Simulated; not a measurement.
An input meant for the cluster MoO2 (charge 0, triplet).

```yaml
crystal:
  periodic: [false, false, false]
  atoms:
    - {symbol: Mo, position_ang: [0.265408, -0.521781, 0.355159]}
    - {symbol: O, position_ang: [-1.349147, -0.207250, 0.043683]}
    - {symbol: O, position_ang: [1.083739, 0.729041, -0.398842]}
basis:
  gaussian: {orbitals: STO-3G}
magnetization: {spin_polarized: true, initial_magnetization: 2}
hamiltonian: {xc: {name: wB97X-D}, dispersion: d4}
scf: {lower_state_search: light}
```

```sh
$ dft run in.yaml --threads 4 --pin off --events-out ev --progress --plain --max-ram 3916MiB
```

Shortened log:

```
Error: YAML parse error: error: line 10 column 19: hamiltonian.xc: no functional is named "wB97X-D"; the names, which are not case-sensitive, are SVWN5, SPW92, PBE, PBE0, PBEsol, revPBE, revPBE0, RPBE, rPW86-PBE, HSE06, wPBEh, LC-wPBE, HISS, HF, BLYP, B3LYP, B3LYP5, BHLYP, CAM-B3LYP, r2SCAN, r2SCANh, r2SCAN0, r2SCAN50, B97, wB97, wB97X, wB97X-V, B97M-V, wB97M-V, B2PLYP, B2GP-PLYP, PBE0-DH, PBE-QIDH
 8 |   gaussian: {orbitals: STO-3G}
 9 | magnetization: {spin_polarized: true, initial_magnetization: 2}
10 | hamiltonian: {xc: {name: wB97X-D}, dispersion: d4}
11 | scf: {lower_state_search: light}
```

In this input the method's name isn't one that the program takes here. The program refused the input.

Time and hardware: the calculation behind this (3 atoms in its input) lasted 0.05 s of wall time on 4 threads of Arm Neoverse V1. The host was shared, and the program was a development build.
